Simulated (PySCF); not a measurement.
H₃OSi, charge -1, singlet, at a GFN2-xTB geometry (a state made from the parent by changing its charge), atoms displaced at random by about 0.02 Å a coordinate.

Input for PySCF:
```python
from pyscf import gto, scf, dft
from pyscf.geomopt import geometric_solver

mol = gto.Mole()
mol.atom = '''
    O     1.102486    0.001929   -0.166172
    Si   -0.404780    0.003593    0.067541
    H    -1.092637    1.328578   -0.097517
    H    -0.881112   -0.447751    1.410375
    H    -1.218646   -0.872730   -0.887405
'''
mol.basis = 'def2-sv(p)'
mol.charge = -1
mol.spin = 0
mol.verbose = 3
mol.build()

def method(m):
    mf = dft.RKS(m)
    mf.xc = 'b3lyp'
    return mf

conv, mol_eq = geometric_solver.kernel(method(mol), maxsteps=100)
print('optimisation converged:', conv)
print(mol_eq.tostring(format='xyz'))
mf = method(mol_eq)
mf.kernel()
```

Question: Estimate the nuclear repulsion energy that PySCF with B3LYP/def2-SV(P) returns for this input.

Answer: 57.3641 Eh

Question: What Mulliken (on the basis functions themselves) charges in atom order does B3LYP/def2-SV(P) give?

Answer: O1 -0.66, Si2 0.35, H3 -0.23, H4 -0.23, H5 -0.23

Question: Give the total energy at the end of the optimisation at the level B3LYP/def2-SV(P).

Answer: -366.4169 Eh

Question: Predict the number of basis functions from B3LYP/def2-SV(P).

Answer: 38

Question: What is the computed HOMO-LUMO gap (B3LYP/def2-SV(P))?

Answer: 7.72 eV

Question: Predict the HOMO energy from B3LYP/def2-SV(P).

Answer: -0.30 eV
